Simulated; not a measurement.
The gradient vanishes at this geometry of Li3O2.

```xyz
5

Li     2.8391    -0.0659     0.0323
Li    -0.0154     1.0832     0.0007
O     -1.8274     0.7941    -0.0215
O     -1.2314    -0.3915    -0.0129
Li     0.2350    -1.4199     0.0014
```
Charge 0, spin multiplicity 2.

**Question.** Is this stationary point a minimum or a saddle point for B3LYP (VWN5)-D3(BJ)/def2-TZVP, unrestricted? Give the evidence from the Hessian.

**Answer.** Minimum. Harmonic wavenumbers (cm⁻¹): 42, 94, 160, 228, 282, 374 (the lowest ones). The finite-difference Hessian keeps the D3 coordination weights fixed. Another start of this set ends 99.5 kcal/mol lower at this level (three-dimensional, 6 bonds (3 Li with 2 neighbours, 2 O with 3 neighbours); D3h). At this point <S²> = 0.76. The multiplicity was held at 2; other spin states were not compared, and one may lie lower.
